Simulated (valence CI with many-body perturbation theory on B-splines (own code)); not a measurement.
A CI+MBPT run for Ds89+

Computed by relativistic CI+MBPT: three valence electrons over a frozen Dirac-Fock core [Ar], a basis of 6 s, 6 p, 5 d, 5 f, 1 g functions for each j, with the one-electron correlation potential Σ1 (screened to all orders), the two-electron term Σ2, the three-electron term Σ3, Breit, model QED; selected single and double excitations, second order for the rest, scaled by the run's own slope (own B-spline code, finite nucleus).

Command, and the settings that its task file holds:

```sh
python run_cv.py task.json out
```

```
atom Ds  Z=110  mass_number=282  rms_radius_fm=6.0522
core [Ar]
valence 3d3
avg = 1
basis = S
breit = 1
cap = 10000
capref = 1200
cscale = 1
de = 0.0
dress = 0
eps = 2e-08
extrap = 1
h = 0.27
hh = 1
l2 = 3
lcore = 6
maxit = 60
n2 = 5
natural = 1
nlev = 21
nno = [3, 3, 3, 3, 1]
nroot = 26
nsp = [3, 3, 2, 2, 0]
pt2 = 1
qed = 1
rmax = 0.41
rpa = 1
s1 = 1
s2 = 1
s3 = 1
screen = 1
tol = 2e-05
whole = 1
```

It took 10 s on 1 thread of Arm Neoverse V2, with other jobs on the host.

Log. The first blocks belong to the next ion, which gives the ionisation energy. Fields: 2J, parity (1 odd), roots, reference size, generating configurations, candidates as configurations/state functions, variational space P, stored matrix elements, Davidson steps; e2 is the range of second-order energies in hartree. The first line gives the box (bohr), its intervals, the orbitals and the steps of their self-consistent field. Window is the range of levels sought, series limit the energy at which the first omitted orbital would enter, core excitation an estimate of the first excitation out of the core, left out the lowest levels not solved, and shifts from estimates the range by which levels moved from their first estimate, all in cm⁻¹.

```
rmax 0.4 intervals 49 orbitals 40 references ['3d3', '3d2 4s', '3d2 4p'] scf 2 t 0.5
2J=4 par=0 roots 2 ref 42 generators 2 cand 293/293 P 304/304 nnz 0 it 0
2J=4 par=0 roots 2 ref 42 generators 2 cand 31/31 P 324/324 nnz 0 it 0
   second order: generators 3 cand 11/11 e2 -0.00000 -0.00000
2J=0 par=0 roots 2 ref 17 generators 2 cand 108/108 P 124/124 nnz 0 it 0
2J=0 par=0 roots 2 ref 17 generators 2 cand 1/1 P 125/125 nnz 0 it 0
   second order: generators 2 cand 0/0 e2 -0.00000 -0.00000
reference levels 80, estimated 7, window 3218926 1/cm; series limit 39389442, core excitation 4023657
2J=3 par=0 roots 2 ref 9 generators 2 cand 361/886 P 575/1400 nnz 0 it 4
2J=3 par=0 roots 2 ref 9 generators 3 cand 236/549 P 663/1644 nnz 0 it 4
   second order: generators 3 cand 148/305 e2 -0.00000 -0.00000
left out: unestimated 7442111, estimated 3673279, shifts from estimates 0 to 9
operators 0.8
```

The Davidson iterations converged. The settings are bad on purpose, so the numbers may not be properties of the ion.

No measured spectrum was set against this ion. As an estimate, large intervals hold to a few tenths of a per cent, small ones and those within an open d or f shell to about a per cent. The list stops below the first excitations out of the core. Only levels of the ground parity were solved; by the run's estimate the other parity begins above the list, which can be wrong where configurations are misplaced.

| Quantity | Value |
| --- | --- |
| Valence energy | -1540.473 hartree |
| Ionisation energy | 13730 eV (NIST: 13700 ± 300 eV (theoretical)) |
| Reference configurations for the orbitals | 3d3, 3d2 4s, 3d2 4p |
| Radial orbitals | 40 |
| Box radius | 0.41 bohr |
| Largest variational space | 1644 |
| Lowest levels | (3d3/2^3) J=3/2 0.0 cm⁻¹ |

Levels are named by their leading jj configuration (3d3/2^4 stands for four electrons in 3d with j = 3/2), which in mixed levels can hold well under half, so a name can repeat and another be missing.
